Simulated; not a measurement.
`[F][Zn][BH][SiH3]` + `BNCC` → `BN([SiH3])CC` + `[BH2][Zn][F]`  (cleavage of the Si–B bond)

Isolated molecules relaxed with PBE0-D4/def2-TZVP; ΔE leaves out vibrations. CCSD(T)/CBS is the MP2 limit (def2-TZVPP, def2-QZVPP) plus CCSD(T) − MP2 in def2-TZVPP, frozen cores. Functionals use def2-TZVPP. HSE06 is defined as in plane-wave codes. Scalar relativity is left out up to krypton. Each species was taken in one conformer, which may not be the lowest.

```csv
level,ΔE (kJ/mol)
PBE-D4,-21.4
PBE0-D4,-28.3
r2SCAN0-D4,-36.3
HSE06-D4,-27.8
ωB97X-V,-40.2
r2SCAN,-30.8
HF/def2-TZVPP,-49.2
MP2/def2-QZVPP,-53.0
```

(1) What does CCSD(T)/CBS give? (Best estimate.)

(2) What do rigid-rotor, harmonic-oscillator terms from PBE0-D4/def2-TZVP frequencies (298.15 K, 1 bar) make of the CCSD(T)/CBS value? (Best estimate.)

Largest T1 diagnostic among the species: 0.016.

Answers

(1) The program gave: -42.7 kJ/mol. The listed levels differ from it by 21.3, 14.4, 6.4, 14.9, 2.5, 11.9, -6.5, -10.3 kJ/mol.

(2) Computed: ΔZPE = -5.4 kJ/mol, ΔH = -48.6 kJ/mol, ΔS = -19 J/(mol·K), ΔG = -43.0 kJ/mol.

At CCSD(T), def2-SVP lies +10.6 kJ/mol from the extrapolated value and def2-TZVPP −0.3 kJ/mol. Leaving LDA and LC-ωPBE aside and taking each functional with its dispersion term where it has one, the values, not all of them listed here, spread over 25.8 kJ/mol, from BHLYP-D4 to PBE-D4. LDA lies −4.3 kJ/mol from PBE without D4.

Wall times of runs on species here (5 to 15 atoms): LC-wPBE/def2-TZVPP single point (2 runs), 1.4 to 3.6 s each; BHLYP-D4/def2-TZVPP single point (4 runs), 1.8 to 7 s each; wB97X-V/def2-TZVPP single point (4 runs), 5 to 18 s each; CCSD(T)/def2-TZVPP single point (2 runs), 2.4 to 24 min each. They ran on 2 to 4 threads of Arm Neoverse N1 or Arm Neoverse V2 (where recorded). Some hosts were shared, so the times are rough. The program was a development build.
